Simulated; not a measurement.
Values are calculated unless marked as measured or tabulated.
Species: Cs2+. Configuration: [Kr] 4d10 5s2 5p5 (the NIST ground configuration).

Level of theory: scalar-relativistic Kohn-Sham, SCAN, spin-unpolarised, spherical densities, finite nucleus; meta-GGA in the generalised Kohn-Sham scheme; Fermi nuclear charge, rms radius 4.8041 fm (a radial shooting solver on a logarithmic mesh with Libxc functionals).

Energy parts (hartree):
| part | energy |
|---|---|
| total | -7787.1089 |
| kinetic | 8204.5216 |
| electron-nucleus | -18809.8913 |
| Hartree | 3010.8680 |
| exchange-correlation | -192.6072 |

Orbitals (lengths in bohr, moments of r in powers of bohr):
orbital  occ.  eigenvalue (hartree)      <r>      <r^4>
1s          2             -1318.400  0.02611  2.249e-06
2s          2             -208.0256   0.1121  0.0003776
2p          6             -186.5314  0.09821  0.0002748
3s          2             -44.03222   0.2983    0.01572
3p          6             -37.05847   0.2966    0.01653
3d         10             -26.85365   0.2736    0.01420
4s          2              -8.91341   0.6950     0.4337
4p          6              -6.67064   0.7394     0.5830
4d         10              -3.40004   0.8361      1.107
5s          2              -1.59806    1.715      16.05
5p          5              -1.07175    1.982      29.62

The highest occupied level is 5p at -29.164 eV. The electron density at the nucleus is 3.063e+05 e/bohr^3 (large components only).

Run time: the calculation behind this took 0.13 s of wall time on one thread (processor not recorded).
